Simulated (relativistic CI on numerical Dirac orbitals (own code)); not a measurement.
**Radial parameters of Pu V**

Computed by Dirac-Coulomb-Breit CI, KLI orbitals optimised for each configuration, QED by a radiative potential, valence Slater integrals scaled by 0.85, P86 correlation energy added to each configuration (own radial code, finite nucleus).

Slater integrals F^k, G^k are unscaled and averaged over j, outside the closed core [Rn]; ζ comes from projecting the Hamiltonian with its Breit term on Σ l·s of the shell.

- 5f4: F^2(5f,5f) = 80544, F^4(5f,5f) = 52624, F^6(5f,5f) = 38622, ζ(5f) = 2433.6 cm⁻¹; <r>(5f) = 1.239, <r^2>(5f) = 1.826 (bohr units).
- 5f3 6d: F^2(5f,5f) = 83318, F^4(5f,5f) = 54639, F^6(5f,5f) = 40178, ζ(5f) = 2625.4, F^2(5f,6d) = 38632, F^4(5f,6d) = 21257, G^1(5f,6d) = 20686, G^3(5f,6d) = 16533, G^5(5f,6d) = 12787, ζ(6d) = 2968.6 cm⁻¹; <r>(5f) = 1.203, <r^2>(5f) = 1.713, <r>(6d) = 2.225, <r^2>(6d) = 5.557 (bohr units).
- 5f2 6d2: F^2(5f,5f) = 86009, F^4(5f,5f) = 56600, F^6(5f,5f) = 41697, ζ(5f) = 2814.6, F^2(6d,6d) = 49572, F^4(6d,6d) = 33757, F^2(5f,6d) = 39490, F^4(5f,6d) = 21653, G^1(5f,6d) = 20138, G^3(5f,6d) = 16394, G^5(5f,6d) = 12773, ζ(6d) = 3322.6 cm⁻¹; <r>(5f) = 1.17, <r^2>(5f) = 1.612, <r>(6d) = 2.172, <r^2>(6d) = 5.299 (bohr units).

(1) Give the Racah parameters of the d shell in 5f2 6d2.

In this model ζ of a weakly bound d, f or g electron outside closed shells comes out too small, for d by up to a factor of two or three and at times with the wrong sign; that of an outer p electron is too small as well.

Averages of the first 10 configurations, taken without configuration mixing, which lowers the lowest level and can move excited configurations by several eV; other configurations of the list can lie among them:

| Configuration | Parity | States | Average energy above the lowest level (eV) |
| --- | --- | --- | --- |
| 5f4 | even | 1001 | 5.0 |
| 5f3 6d | odd | 3640 | 14.4 |
| 5f2 6d2 | even | 4095 | 26.9 |
| 5f3 7s | odd | 728 | 18.1 |
| 5f3 7p | even | 2184 | 25.5 |
| 5f3 5g | odd | 6552 | 40.9 |
| 5f2 6d 7s | even | 1820 | 31.1 |
| 5f3 7d | odd | 3640 | 33.9 |
| 5f2 7s2 | even | 91 | 36.4 |
| 5f3 8p | even | 2184 | 37.4 |

## Answers

(1) B = F²/49 − 5F⁴/441 = 629 cm⁻¹ and C = 35F⁴/441 = 2679 cm⁻¹; values fitted to spectra at such low charge are typically 15 to 30 % smaller.

Timing: the calculation behind this took 2.8 s of wall time on one thread (processor not recorded).
